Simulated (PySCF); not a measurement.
Löwdin shares of the frontier orbitals

Species: C₃H₈GeSi.
Structure used (PBE0-D3(BJ)/def2-SVP), in Å, numbered top down from 1:
```xyz
13
C3H8GeSi angstrom
C      2.6231    0.6345    0.0378
Ge     1.3616   -0.1689    1.2846
C     -0.3632   -0.2383    0.4685
C     -1.4587   -0.2777   -0.0767
Si    -3.1024   -0.3354   -0.8845
H      3.6235    0.6860    0.4910
H      2.2985    1.6508   -0.2258
H      2.6785    0.0326   -0.8801
H      1.7695   -1.6097    1.6393
H      1.2367    0.6628    2.5730
H     -4.1172   -0.8584    0.0762
H     -3.4967    1.0369   -1.3186
H     -3.0448   -1.2298   -2.0777
```

The calculation used PySCF, TDDFT wB97X-D/def2-SVPD, vertical, gas phase, core orbitals frozen in the response. The wB97X-D/def2-SVPD calculation is non-relativistic and has no spin–orbit coupling, an omission that weighs most on germanium.

Kohn–Sham orbitals with the atoms that hold most of them (Löwdin shares over 4%, at most four atoms; ? is withheld):

```csv
orbital,ε (eV),atoms
HOMO-3,-11.57,"Ge2 31%, H10 18%, H9 18%, C1 8%"
HOMO-2,-11.33,"C1 33%, Ge2 24%, C3 8%, H9 6%"
HOMO-1,-9.79,"C4 36%, C3 36%, Ge2 7%, Si5 7%"
HOMO,-9.77,"C4 35%, C3 34%, C1 7%, Si5 7%"
LUMO,?,?
LUMO+1,1.36,"C4 27%, C3 26%, Si5 17%, Ge2 12%"
LUMO+2,1.87,"Ge2 31%, Si5 23%, C4 11%, C3 10%"
```

Task: Give the leading atoms of the LUMO.

Result: C4 (bonded to C and Si) 24%; C3 (bonded to C and Ge) 23%; Ge2 (bonded to 2 C and 2 H) 16%; Si5 (bonded to C and 3 H) 13%. By element: carbon 46% or more, germanium 16%, silicon 13%.

Task: What is the LUMO energy, and the HOMO–LUMO gap?

Result: ε(LUMO) = 1.26 eV; the gap is 11.03 eV (0.4053 hartree).

Task: How does S1 compare with the orbital gap of 11.03 eV?

Result: S1 is at 5.63 eV (f = 0.0000), 5.40 eV below the gap, made of HOMO-1→LUMO (45%), HOMO→LUMO+1 (42%). Without the coupling terms of the response equations the lowest excitation would equal the gap.

Next come S2 at 5.88 eV (f 0.0043), HOMO-1→LUMO+1 (28%), HOMO→LUMO (27%), HOMO→LUMO+1 (19%); S3 at 5.88 eV (f 0.0040), HOMO→LUMO+1 (30%), HOMO-1→LUMO (24%), HOMO-1→LUMO+1 (17%); S4 at 7.59 eV (f 0.135), HOMO→LUMO+2 (68%), HOMO→LUMO (13%); S5 at 7.60 eV (f 0.0018), HOMO-1→LUMO+2 (81%).

Orbitals of the list HOMO-3 to LUMO+2 that lie within 0.01 eV of each other are written together with a slash and their weights summed (≥ marks a lower bound); for degenerate orbitals outside that list single weights are arbitrary.

Löwdin shares depend on the basis, the more so with diffuse functions.

Timing: the TDDFT wB97X-D/def2-SVPD run behind this (13 atoms in its input) took 86 s (wall time) on one thread of Arm Neoverse V1, with a peak memory of 1 GiB. The host was shared with other jobs, which can slow a run.
